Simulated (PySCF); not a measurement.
Compound: 4-hydroxybenzyl alcohol, C7H8O2.
SMILES: `OCC1=CC=C(O)C=C1`

The closed-shell SCF was solved with PySCF and density fitting under several settings on one GFN2-xTB geometry (grid level 2 and gas phase unless stated).

```
      settings  basis functions  SCF cycles     E (Eh)  HOMO (eV)  LUMO (eV)  dipole (D)
 PBE0/pcSseg-1              193          14  -421.4676      -6.30      -0.14        1.42
PBE0/def2-SVPD              250          14  -421.2399      -6.36      -0.24        1.36
```

**Question.** Estimate the rows for these settings: (1) BHandHLYP/cc-pVDZ, IEF-PCM dimethylsulfoxide, damping 0.2 at the start, DIIS from the seventh cycle; (2) KT3/pcSseg-1.

**Answer.** 
```json
{"settings": "BHandHLYP/cc-pVDZ, IEF-PCM dimethylsulfoxide, damping 0.2 at the start, DIIS from the seventh cycle", "basis functions": "166", "SCF cycles": "12", "E (Eh)": "-421.7930", "HOMO (eV)": "-7.07", "LUMO (eV)": "1.04", "dipole (D)": "1.63"}
{"settings": "KT3/pcSseg-1", "basis functions": "193", "SCF cycles": "16", "E (Eh)": "-428.3865", "HOMO (eV)": "-5.27", "LUMO (eV)": "-0.94", "dipole (D)": "1.20"}
```

**Question.** Over all rows, what range does the HOMO–LUMO gap span?

**Answer.** From 4.33 eV (KT3/pcSseg-1) to 8.11 eV (BHandHLYP/cc-pVDZ, IEF-PCM dimethylsulfoxide, damping 0.2 at the start, DIIS from the seventh cycle). The functional of the narrowest has no exact exchange, that of the widest 50 % exact exchange.

**Question.** And the dipole moment?

**Answer.** From 1.20 D (KT3/pcSseg-1) to 1.63 D (BHandHLYP/cc-pVDZ, IEF-PCM dimethylsulfoxide, damping 0.2 at the start, DIIS from the seventh cycle); the largest is 1.36 times the smallest, and the median is 1.39 D.

**Question.** Compare two rows with the functional PBE0: PBE0/pcSseg-1 and PBE0/def2-SVPD. Which energy is lower, and by how much?

**Answer.** PBE0/pcSseg-1 (193 functions) lies 0.2277 Eh or 143 kcal/mol below PBE0/def2-SVPD (250 functions). The smaller set gives the lower energy; the two sets aren't nested, so the variational bound doesn't order them by size.

Cycle counts include a coarse-grid stage where the run had one. KT3 was designed for NMR shieldings or shifts; total energies of different functionals aren't comparable. The species at its GFN2-xTB geometry (one conformer only).

Shape of the structure used: `[OH:1][CH2:2][c:3]1[cH:4][cH:5][c:6]([OH:7])[cH:8][cH:9]1`: O1–C2–C3–C4 27°, H–O1–C2–C3 178°, H–O7–C6–C5 0°.

Wall time of the runs with 17 atoms in the input: BHandHLYP/cc-pVDZ indirect spin-spin coupling, 75 s; PBE0/pcSseg-1 NMR shielding, 78 s; TDDFT PBE0/def2-SVPD, 1.8 min; KT3/pcSseg-1 NMR shielding, 1.9 min. They ran on one thread (processor not recorded). Each time covers all that its run computed.
